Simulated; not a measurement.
Spin states of diantimony, started from a rough parent molecule geometry. Each multiplicity (1, 5) was relaxed separately, from its own r2SCANh/def2-TZVP with def2 ECPs geometry; that of the singlet:

```xyz
2

Sb     1.2345    -0.0187    -0.0051
Sb    -1.2345     0.0187     0.0051
```

Charge 0. Energies are electronic, without zero-point terms. Runs at multiplicity 3 are not shown (unconverged, doubtful or too high), so this orders the listed states alone. The multiplicity alone is fixed; the spatial state is the one that the search reached.

### Question
What spin state does frozen-core CCSD(T)/def2-TZVP with def2 ECPs (restricted for the singlet, unrestricted otherwise) prefer here?

### Answer
Singlet < quintet. The singlet lies lowest; the quintet follows 45.1 kcal/mol above it.

```csv
state,ΔE (kcal/mol),<S²> of the reference,point group,bonding,Hessian
singlet,0.0,0.00,D∞h,same bonds,minimum
quintet,45.1,6.04,D∞h,same bonds,minimum
```

- singlet: Distances (Å): Sb1–Sb2 2.501.
- quintet: Distances (Å): Sb1–Sb2 2.952.

Frozen orbitals beyond the core potentials: 8. Spin–orbit coupling is left out, which matters for heavy atoms.
singlet: The log notes that the restricted HF determinant, a minimum among restricted ones, is lowered by spin polarisation, as is common in HF with low-lying triplets, stretched bonds or diradicals.
